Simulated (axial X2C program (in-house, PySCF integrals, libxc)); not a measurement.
# Worked dissociation energy of LiBh⁺: BP86, spin-free

All values were computed with an axial X2C code built on PySCF integrals. Spin-free means the one-electron spin-free X2C Hamiltonian. Basis: Bh dyall-cv3z [14s16p12d9f4g], Li dyall-cv3z [7s8p2d] (cores contracted in-house); Gaussian nuclei, density fitting, unrestricted open shells. Masses: Bh 270 u (mass number), Li 7.016 u.

Molecular state: M_S = 5/2, Λ = 0 (beyond evenly filled blocks: σα, π+α, π-α, δ+α, δ-α).

```
E(Bh) (2M_S = 5, M_L = 0)  : -41570.316979 hartree
E(Li+) (2M_S = 0, M_L = 0) : -7.277147 hartree
E(LiBh⁺) at Re             : -41577.621387 hartree
ωe                         : 273.2 cm⁻¹
ωexe                       : 3.38 cm⁻¹
```

(1) Work out De and D0.

One determinant describes the state; a PBE0 search over occupations chose it and may have missed a lower one. Dissociation energies refer to the lowest single-determinant-based atoms at the same level and basis.

Each atomic determinant is the lowest at this level and need not be a pure term. Totals compare only within one Hamiltonian and basis.

## Answers

(1) De = -41570.316979 + (-7.277147) − (-41577.621387) = 0.02726 hartree = 0.742 eV. The zero-point energy is ωe/2 − ωexe/4 = 136 cm⁻¹ = 0.017 eV, so D0 = 0.725 eV.

Cost: the run behind this (2 atoms in its input) took 3.7 s of wall time on one thread (processor not recorded).
